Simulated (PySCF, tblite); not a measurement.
Isomers of C7H10P2S. Level: GFN2-xTB in tblite, geometry and Hessian alike; calculated harmonic values, unscaled, isolated species. Errors from tens to a few hundred cm⁻¹ against measured bands are possible. Modes of hydrogen on phosphorus can be 10 to 20 % off. One conformer each.

Electronic energies: PBE0/pcSseg-1 single points on the GFN2-xTB geometries (PySCF, gas phase).

| SMILES | electronic energy, lowest = 0 (kcal/mol) |
| --- | --- |
| CSc1cpc(C)pc1C | 18.6 |
| CCc1cpcc(SC)p1 | 20.2 |
| C[P@H](=S)c1ccccc1P | 0.0 |

**Question.** How do GFN2-xTB zero-point energies change the relative energies?

**Answer.** 
| SMILES | ZPE (kcal/mol) | of it from modes above 1550 cm⁻¹ | electronic (kcal/mol) | with ZPE, lowest = 0 (kcal/mol) | lowest mode (cm⁻¹) | rings |
| --- | --- | --- | --- | --- | --- | --- |
| C[P@H](=S)c1ccccc1P | 89.8 | 44.7 | 0.0 | 0.0 | 51 | 1 |
| CSc1cpc(C)pc1C | 93.1 | 43.1 | 18.6 | 22.0 | 27 | 1 |
| CCc1cpcc(SC)p1 | 93.7 | 43.0 | 20.2 | 24.0 | 34 | 1 |

The zero-point energies span 3.9 kcal/mol, from `C[P@H](=S)c1ccccc1P` to `CCc1cpcc(SC)p1`. The order is unchanged.

**Question.** And how do the electronic energies of GFN2-xTB itself compare?

**Answer.** `C[P@H](=S)c1ccccc1P` 0.0; `CSc1cpc(C)pc1C` 38.4; `CCc1cpcc(SC)p1` 37.3 kcal/mol, lowest = 0. Against the energies above, taken from the same isomer `C[P@H](=S)c1ccccc1P`, the largest difference is 19.8 kcal/mol.

**Question.** What do entropy and thermal enthalpy add at 298.15 K and 1 bar (rigid rotor, harmonic oscillator, one conformer each)?

**Answer.** 
```json
{"SMILES": "C[P@H](=S)c1ccccc1P", "point group": "C1", "symmetry number": "1", "S (cal/(mol K))": "106.7", "H − H(0) (kcal/mol)": "7.89", "ZPE + H − H(0) − TS (kcal/mol)": "65.9"}
{"SMILES": "CSc1cpc(C)pc1C", "point group": "C1", "symmetry number": "1", "S (cal/(mol K))": "113.5", "H − H(0) (kcal/mol)": "8.47", "ZPE + H − H(0) − TS (kcal/mol)": "67.8"}
{"SMILES": "CCc1cpcc(SC)p1", "point group": "C1", "symmetry number": "1", "S (cal/(mol K))": "110.8", "H − H(0) (kcal/mol)": "8.18", "ZPE + H − H(0) − TS (kcal/mol)": "68.8"}
```

Wall time of the runs with 20 atoms in the input, where recorded: PBE0/pcSseg-1 NMR shielding in PySCF (3 runs), 56 s to 3.4 min each. They ran on one thread of Arm Neoverse V1 or Intel Xeon Platinum 8259CL (where recorded). Some hosts were shared, so the times are rough.
